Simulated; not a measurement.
Reactions of C$_{3}$H$_{8}$SSi, SMILES `C=CCS[SiH3]`.

Program: an electronic-structure code. Geometries: PBE0-D4/def2-TZVP. ΔE: electronic, gas phase. CCSD(T)/CBS is the MP2 limit (def2-TZVPP, def2-QZVPP) plus CCSD(T) − MP2 in def2-TZVPP, frozen cores. This one scheme is used for every species, atoms too. DFT in def2-TZVPP. B3LYP here is the variant with VWN-RPA as its local correlation; programs differ in this. No spin–orbit coupling; open shells (•) take unrestricted orbitals. Spin–orbit coupling would lower the free atoms: a little for C, S, Si. One conformer a species, not always the lowest.

```
                                                                reaction  CCSD/CBS(def2) (kJ/mol)  B3LYP-D4 (kJ/mol)  PBE0-D4 (kJ/mol)  CCSD(T)/CBS(def2) (kJ/mol)
                               `C=CCS[SiH3]` + H₂O → `C=CCO` + `[SiH3]S`                       41                 38                41                          45
                                  `C=CCS[SiH3]` → 3 C• + 8 H• + S• + Si•                     4711               4779              4794                        4778
                        `C=CCS[SiH3]` + `C=N` → `C=NCS[SiH3]` + ethylene                       25                 21                24                          24
                                      `C=CCS[SiH3]` → `C=CCS` + `[SiH2]`                      291                293               311                         298
                         `C=CCS[SiH3]` + `CC=S` → `[SiH3]CC=S` + `C=CCS`                       60                 60                61                          61
                                           `C=CCS[SiH3]` → `C[SiH2]CC=S`                        5                  1                 1                           3
`C=CCS[SiH3]` + `[OH][Al]([F])[SH]` → `[F][Al]([SH])[O][SiH3]` + `C=CCS`                      -53                -50               -37                         -48
                 `C=CCS[SiH3]` + acetic acid → `C=CCOC(C)=O` + `[SiH3]S`                       30                 31                35                          32
```

Largest T1 diagnostic: 0.016, for `CC=S`.

Wall-clock times of runs on species here (3 to 15 atoms): PBE0-D4/def2-TZVPP single point (16 runs), 0.2 to 4.8 s each on 2 to 4 threads, plus one NVIDIA H100 GPU for one of the runs; CCSD(T)/def2-QZVPP single point (4 runs), 1.4 to 21 s each on 2 threads, plus one NVIDIA H100 GPU for one of the runs; PBE0-D4/def2-TZVP relaxation (16 runs), 0.8 to 69 s each on 2 to 4 threads, plus one NVIDIA H100 GPU for one of the runs; PBE0-D4/def2-TZVP vibrational analysis (15 runs), 0.8 s to 3.5 min each on 2 to 4 threads. They ran on various AMD EPYC, Arm Neoverse and Intel Xeon processors (where recorded). Some hosts and some GPUs were shared, so the times are rough. The program was a development build.
